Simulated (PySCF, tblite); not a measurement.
Species: CF3C≡CCF3, C₄F₆.
Atom-mapped SMILES: `[F:1][C:2]([F:3])([F:4])[C:5]#[C:6][C:7]([F:8])([F:9])[F:10]`

The geometry is computed with GFN2-xTB (gas phase).

Q: Give the optimised bond lengths and angles.

A: 
| bond | length (bohr) | order |
| --- | --- | --- |
| F1–C2 and 5 like bonds | 2.523 | single |
| C2–C5, C6–C7 | 2.772 | single |
| C5≡C6 | 2.263 | triple |

Bonds in one row agree within 0.02 bohr and their mean is given. Orders are formal, as drawn. A selection of angles:
| angle | degrees |
| --- | --- |
| F1–C2–F3 | 107.6 |
| F1–C2–C5 | 111.3 |
| C2–C5–C6 | 179.7 |

The C–C distances run from 1.198 Å (C5≡C6, drawn triple) to 1.467 Å (C6–C7, drawn single), a spread of 0.269 Å. All 6 C–F bonds measure 1.335 Å.

Point group: D3d (tolerance 0.08 Å). Its lowest GFN2-xTB frequency is 11 cm⁻¹, too small to tell a flat minimum from a shallow saddle.

Timing: one of the runs behind this, the PBE0/pcSseg-1 NMR shielding run (10 atoms in its input), took 19 s of wall time on one thread (processor not recorded).
